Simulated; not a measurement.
Input (CCSD(T)/aug-cc-pV(D+d)Z):
A basis named .json is the Basis Set Exchange file of that set.

Input:
```yaml
crystal:
  periodic: [false, false, false]
  atoms:
    - {symbol: Si, position_ang: [-0.04756189, -0.95901857, 0.27984017]}
    - {symbol: Cl, position_ang: [1.73900744, 0.36591280, -0.03557094]}
    - {symbol: Cl, position_ang: [-1.69804253, 0.50996005, -0.12608197]}
    - {symbol: H, position_ang: [-0.03053696, -1.46357839, -1.16966282]}
basis:
  gaussian:
    orbitals: aug-cc-pV_D+d_Z.json
total_charge: -1
magnetization: {spin_polarized: false}
correlation: {method: ccsd_t, electrons: outside_noble_gas}
output: {forces: true}
```

Output:

```
Functional definition: HF
integrals: 0.15 GiB planned
1031 factors; integrals over basis functions are off by at most 6.9e-4 eV
mean field: 0.42 GiB planned
mean field evaluation 1: about -32888.2366 eV, gradient 1.4e1 eV
mean field evaluation 2: about -32888.2809 eV, gradient 1.4e1 eV
mean field evaluation 4: about -32889.0368 eV, gradient 1.5e0 eV
mean field evaluation 8: about -32889.0625 eV, gradient 1.4e-1 eV
mean field evaluation 16: about -32888.8637 eV, gradient 6.3e0 eV
mean field -32889.06280649 eV, -1208.6507651311 hartree, gradient 4.1e-6 eV, S^2 0.000000; 0 other end points of the search recorded, 0 dependent functions left out
15 core orbitals not correlated
reference -32889.06280649 eV, -1208.6507651311 hartree; 10, 10 occupied and 80, 80 virtual orbitals, 1031 factors
densities: 0.53 GiB planned
second order -11.13110078 eV of doubles, -0.00000000 eV of singles
coupled cluster: 0.38 GiB planned
cycle   1  -11.90274777 eV  change   -7.7e-1 eV  update   8.0e-2
cycle   2  -12.18990014 eV  change   -2.9e-1 eV  update   2.6e-2
cycle   3  -12.23972477 eV  change   -5.0e-2 eV  update   1.1e-2
cycle   4  -12.23617276 eV  change    3.6e-3 eV  update   3.0e-3
cycle   5  -12.23497554 eV  change    1.2e-3 eV  update   1.1e-3
cycle   6  -12.23500736 eV  change   -3.2e-5 eV  update   4.6e-4
cycle   7  -12.23507901 eV  change   -7.2e-5 eV  update   1.9e-4
cycle   8  -12.23511463 eV  change   -3.6e-5 eV  update   8.3e-5
cycle   9  -12.23511348 eV  change    1.1e-6 eV  update   3.2e-5
cycle  10  -12.23510316 eV  change    1.0e-5 eV  update   1.1e-5
cycle  11  -12.23510314 eV  change    1.7e-8 eV  update   4.3e-6
perturbative correction -0.40365677 eV, -0.0148341128 hartree
the calculation of the forces begins
Total energy: -32901.70156640 eV, -1209.1152309910 hartree
Atom 0 at    -0.047562    -0.959019     0.279840 Å, force    -0.013946    -0.274092     0.093358 eV/Å
Atom 1 at     1.739007     0.365913    -0.035571 Å, force     0.148045     0.131267    -0.034578 eV/Å
Atom 2 at    -1.698043     0.509960    -0.126082 Å, force    -0.134529     0.143109    -0.042019 eV/Å
Atom 3 at    -0.030537    -1.463578    -1.169663 Å, force     0.000430    -0.000284    -0.016762 eV/Å
Dipole moment:     0.004964     0.073461    -0.071581 e Å
```

It need not be the lowest isomer of its formula. Whether it binds its extra electron was not tested at this geometry.
